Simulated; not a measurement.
Relaxation of CH7BrSSi (11 atoms, charge 0, multiplicity 1), to a largest force component of 0.03 eV/Å in at most 50 steps.

Computed with an electronic-structure code, RKS PBE0-D4/def2-SVP.

```xyz
11
Properties=species:S:1:pos:R:3
Si -0.765 -0.456 -0.012
S 0.879 -1.863 0.041
H -1.977 -1.153 -0.543
H -1.075 0.004 1.370
C -0.268 0.916 -1.180
H 1.847 0.108 1.529
Br 1.532 1.464 2.023
H 0.366 -2.620 1.036
H -1.091 1.645 -1.258
H 0.627 1.443 -0.822
H -0.076 0.511 -2.184
```

Question: Where does it end, and by what steps?

Answer: The run converged. After 8 steps the energy has fallen by 0.117 eV; Br7 moved furthest, 0.58 Å.

```json
{"step": "0", "energy less start (eV)": "0.0000", "largest force component (eV/Å)": "0.774", "accepted": "yes"}
{"step": "1", "energy less start (eV)": "-0.0609", "largest force component (eV/Å)": "0.333", "accepted": "yes"}
{"step": "2", "energy less start (eV)": "-0.0890", "largest force component (eV/Å)": "0.181", "accepted": "yes"}
{"step": "3", "energy less start (eV)": "-0.1086", "largest force component (eV/Å)": "0.138", "accepted": "yes"}
{"step": "4", "energy less start (eV)": "-0.1140", "largest force component (eV/Å)": "0.090", "accepted": "yes"}
{"step": "5", "energy less start (eV)": "-0.1159", "largest force component (eV/Å)": "0.040", "accepted": "yes"}
{"step": "6", "energy less start (eV)": "-0.1162", "largest force component (eV/Å)": "0.043", "accepted": "yes"}
{"step": "7", "energy less start (eV)": "-0.1165", "largest force component (eV/Å)": "0.033", "accepted": "yes"}
{"step": "8", "energy less start (eV)": "-0.1167", "largest force component (eV/Å)": "0.012", "accepted": "yes"}
```

```xyz
11
Properties=species:S:1:pos:R:3
Si -0.862 -0.469 -0.077
S 0.912 -1.707 0.183
H -1.948 -1.293 -0.686
H -1.312 0.004 1.265
C -0.341 0.936 -1.189
H 1.784 0.015 1.436
Br 2.069 1.266 2.112
H 0.411 -2.437 1.204
H -1.201 1.591 -1.400
H 0.441 1.537 -0.700
H 0.047 0.558 -2.148
```

Run time: 24 s on 2 threads of Intel(R) Xeon(R) Platinum 8488C (Sapphire Rapids), with other jobs on the host, peak memory 0.32 GiB.
